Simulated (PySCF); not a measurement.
Indirect couplings

Geometry:
```csv
atom,x (Å),y (Å),z (Å)
C1,-1.015,0.388,-1.170
C2,-0.317,0.066,0.151
C3,-1.265,0.309,1.323
C4,0.158,-1.384,0.153
O5,0.753,0.979,0.286
Ga6,2.515,0.802,0.487
H7,-1.901,-0.246,-1.322
H8,-0.324,0.230,-2.012
H9,-1.329,1.442,-1.179
H10,-2.160,-0.330,1.257
H11,-0.756,0.095,2.275
H12,-1.583,1.361,1.336
H13,-0.692,-2.074,0.047
H14,0.853,-1.575,-0.679
H15,0.676,-1.630,1.094
H16,3.209,2.195,0.584
H17,3.168,-0.618,0.551
```

Method: B3LYP/pcJ-1 (pcSseg-1 on Ga) (without the spin–dipole term)//PBE0-D3(BJ)/def2-SVP, PySCF 2.14.0 with density-fitted response routines; isolated molecule, single conformer, non-relativistic. Couplings are averaged over pairs made equivalent by symmetry, fast rotation or ring inversion, so a value needn't be that of the named pair in this geometry, while other rotamers aren't included; one pair stands for each set, and the list holds those of at least 1.5 Hz over up to four bonds, among pairs with at least one C or H atom (others weren't computed).

Isotopes: 13C, 1H, 17O. Couplings to quadrupolar nuclei such as 17O and 33S are rarely resolved in practice.

```
    pair  bonds  J (Hz)
  C1, C2      1    40.2
  C1, H7      1   132.6
  C2, O5      1    21.2
  C1, C3      2       ?
  C1, O5      2    -3.8
  C2, H7      2    -3.1
 O5, H16      2       ?
  H7, H8      2   -13.3
H16, H17      2       ?
 C1, H10      3     4.4
 C2, H16      3     1.7
  O5, H7      3       ?
```

Q: Estimate the withheld couplings, with signs.

A: 
- 2J(C1,C3) = 3.9 Hz
- 2J(O5,H16) = -13.3 Hz (mean over equivalent pairs that range from -26.6 to 0.0 Hz in this conformer)
- 2J(H16,H17) = 87.8 Hz (angle at Ga6 129°)
- 3J(O5,H7) = -3.5 Hz (mean over equivalent pairs that range from -10.0 to -0.7 Hz in this conformer)

Relativistic effects of the heavier atoms present are left out.

Timing: the PySCF run behind this (17 atoms in its input) took 81 s on one thread (processor not recorded).
